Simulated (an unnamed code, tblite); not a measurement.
Removing an electron: GeH2Me(OiPr) (C4H12GeO). Total charge 0; singlet. Geometry: PBE0-D4/def2-SVP. The unnamed code, gas phase; energy differences of separate SCF runs; the oxidised species was run as a doublet alone.

```xyz
18

Ge    0.7586    0.9209   -1.2499
H     2.1171    1.3268   -0.6323
H     0.9803   -0.1971   -2.2973
C    -0.1858    2.4537   -1.9657
H    -0.3684    3.1835   -1.1634
H    -1.1538    2.1370   -2.3802
H     0.4025    2.9381   -2.7583
O    -0.3240    0.2708    0.0131
C    -0.1643   -1.0254    0.5483
C    -1.4857   -1.4159    1.1847
C     0.9883   -1.0750    1.5408
H     0.0520   -1.7455   -0.2709
H    -1.7321   -0.7139    1.9971
H    -1.4434   -2.4343    1.6003
H    -2.2942   -1.3717    0.4403
H     1.9430   -0.8082    1.0609
H     0.8106   -0.3616    2.3612
H     1.0994   -2.0822    1.9713
```

The xTB rows come from tblite.

**Question.** Estimate orbital energies and vertical ionisation energies at: GFN1-xTB; GFN2-xTB; PBE-D4/def2-TZVP; PBE0-D4/def2-TZVP; ωB97M-V/def2-TZVP.

**Answer.** 
| level | −HOMO (eV) | vertical IE (eV) | −LUMO (eV) | HOMO–LUMO gap (eV) |
| --- | --- | --- | --- | --- |
| GFN1-xTB | 12.02 | 14.57 | 5.48 | 6.54 |
| GFN2-xTB | 10.96 | 13.64 | 2.87 | 8.09 |
| PBE-D4/def2-TZVP | 5.98 | 9.07 | 0.10 | 5.88 |
| PBE0-D4/def2-TZVP | 7.49 | 9.38 | -0.76 | 8.24 |
| ωB97M-V/def2-TZVP | 9.87 | 9.58 | -2.39 | 12.26 |

 Raw xTB energy differences between charge states are shifted by several eV; the methods need an empirical correction for them.

Wall-clock times with 18 atoms in the input: PBE-D4/def2-TZVP single point in the unnamed code (2 runs), 3.4 to 7.5 s each on 4 threads; PBE0-D4/def2-TZVP single point in the unnamed code (2 runs), 6 to 15 s each on 4 threads; wB97M-V/def2-TZVP single point in the unnamed code (2 runs), 16 to 99 s each on 4 threads. They ran on Arm Neoverse V1. The times give a sense of scale, and aren't a controlled comparison. The hosts were shared, and the unnamed code was a development build.
